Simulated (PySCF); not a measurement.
# Pb(II) with different ligands

Computed with PySCF 2.14.0, PBE0, def2-SVP on the ligands, density fitting, scalar-relativistic core potentials, no spin-orbit coupling, vacuum. The metal has def2-SVP with ECP60. Each complex is relaxed within the symmetry of a template of the same shape. Distances are means of the shortest metal–ligand contacts, charges and spins Mulliken's; removal energies are rigid, with the ligand's formal charge and no counterpoise, so too large; for an anion taken off a cation in vacuum most of it is the attraction of opposite charges, and multiply charged cations can part far more cheaply with an electron moved from ligand to metal. Ligands: NCS thiocyanate bound by N.

```
  complex  point group  M–first ligand (Å)  charge on M (e)  dipole (D)  HOMO–LUMO gap (eV)  removal of one first-named ligand (eV)  strongest infrared band, degenerate modes summed (cm⁻¹)  unstable modes (below −25 cm⁻¹)
     PbF2          C2v               2.052             0.96        4.79                6.04                                   10.38                                                      558                                0
    PbBr2          C2v               2.629             0.70        4.33                4.51                                    7.60                                                      212                                0
     PbI2          C2v               2.829             0.56        3.89                3.89                                    6.88                                                      166                                0
 Pb(NCS)2          C2v               2.187             0.93        5.95                3.35                                    6.84                                                     2108                                0
  Pb(CN)2          C2v               2.281             0.83        6.59                4.73                                    8.01                                                     2300                                0
Pb(OCH3)2           C2               2.107             0.84        1.16                4.85                                    9.18                                                        –                        not given
```

A further member has point group C2v, M–first ligand (Å) 2.483, charge on M (e) 0.72, dipole (D) 4.52, HOMO–LUMO gap (eV) 4.93, removal of one first-named ligand (eV) 8.36, strongest infrared band, degenerate modes summed (cm⁻¹) 322, unstable modes (below −25 cm⁻¹) 0. Which complex is it?

PbCl2. The answer isn't unique; the calculation gave this one.

Moved off a saddle point of the template and relaxed again: Pb(OCH3)2. One start shape was tried for each, so a minimum needn't be the lowest isomer.

Run times: 27 timed runs behind this (inputs of 3 to 11 atoms) took 0.3 s to 1.7 min of wall time each (median 7.1 s), on 2 threads of various Arm Neoverse processors. The hosts were shared with other jobs.
